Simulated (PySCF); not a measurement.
**15N chemical shifts**

[PySCF 2.14.0 with density-fitted response routines: geometry from GFN2-xTB; shielding tensors at PBE0/pcSseg-1 (GIAO); single conformer; in vacuum; non-relativistic; equivalent nuclei averaged]

Shieldings were converted by a linear fit to measured shifts: 15N (scatter 6.3 ppm rms vs CH3NO2, solution or neat liquid). A few per cent of atoms miss by over 2 rms, more outside the fitted compound classes.

**Question.** Give the 15N shifts of `CO[Si@H](O)n1cccn1`, `N#C[C@@H]1[SiH2][SiH2]C[C@@H]1F`, `CO[Si@H](O)n1ccnc1`.

**Answer.** 
```tsv
compound	environment	δ (ppm)
[CH3:1][O:2][Si@H:3]([OH:4])[n:5]1[cH:6][cH:7][cH:8][n:9]1	N9: pyridine-type nitrogen of an azole	-82.2
[CH3:1][O:2][Si@H:3]([OH:4])[n:5]1[cH:6][cH:7][cH:8][n:9]1	N5: pyrrole-type ring nitrogen	-171.1
N#C[C@@H]1[SiH2][SiH2]C[C@@H]1F	nitrile nitrogen	-115.9
[CH3:1][O:2][Si@H:3]([OH:4])[n:5]1[cH:6][cH:7][n:8][cH:9]1	N8: pyridine-type nitrogen of an azole	-110.8
[CH3:1][O:2][Si@H:3]([OH:4])[n:5]1[cH:6][cH:7][n:8][cH:9]1	N5: pyrrole-type ring nitrogen	-211.1
```

**Question.** Order these by 15N shift, lowest first.
A. FCc1ccns1
B. N#C[Si@@H]1[SiH2]CC[C@@H]1F
C. N#C[C@@H]1C[SiH2][SiH2][C@@H]1F

**Answer.** C (-116.4 ppm, nitrile nitrogen), A (-82.1 ppm, pyridine-type nitrogen of an azole), B (-52.0 ppm, nitrile nitrogen).

Time and hardware: 6 timed runs behind this (PBE0/pcSseg-1 NMR shielding; inputs of 11 to 17 atoms) needed 11 to 77 s of wall time each (median 61 s), on one thread of various Arm Neoverse and Intel Xeon processors. The hosts were shared, so the times are rough.
